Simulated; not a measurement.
Species: Am VI. Configuration: [Rn] 5f4. Method: Dirac Kohn-Sham, PBE, spin-unpolarised, spherical densities, point nucleus; open shells are shared between the two j in proportion to 2j + 1; computed with a radial shooting solver on a logarithmic mesh with Libxc functionals.

Spin-orbit splittings of the eigenvalues, e(l+1/2) - e(l-1/2), with zeta = 2 splitting/(2l+1) and mean radii in bohr:

| shell | occ. | splitting (eV) | zeta (eV) | <r> j=l-1/2 | <r> j=l+1/2 |
|---|---|---|---|---|---|
| 2p | 6 | 4499 | 2999 | 0.04332 | 0.05398 |
| 3p | 6 | 1046 | 697.0 | 0.1314 | 0.1505 |
| 3d | 10 | 208.0 | 83.19 | 0.1295 | 0.1351 |
| 4p | 6 | 277.1 | 184.7 | 0.3014 | 0.3387 |
| 4d | 10 | 50.36 | 20.14 | 0.3341 | 0.3451 |
| 4f | 14 | 13.49 | 3.855 | 0.3312 | 0.3366 |
| 5p | 6 | 68.51 | 45.68 | 0.6480 | 0.7263 |
| 5d | 10 | 10.34 | 4.135 | 0.8017 | 0.8282 |
| 5f | 4 | 1.487 | 0.4248 | 1.130 | 1.151 |
| 6p | 6 | 13.16 | 8.776 | 1.453 | 1.639 |

Time and hardware: the run behind this took 0.28 s of wall time on one thread (processor not recorded).
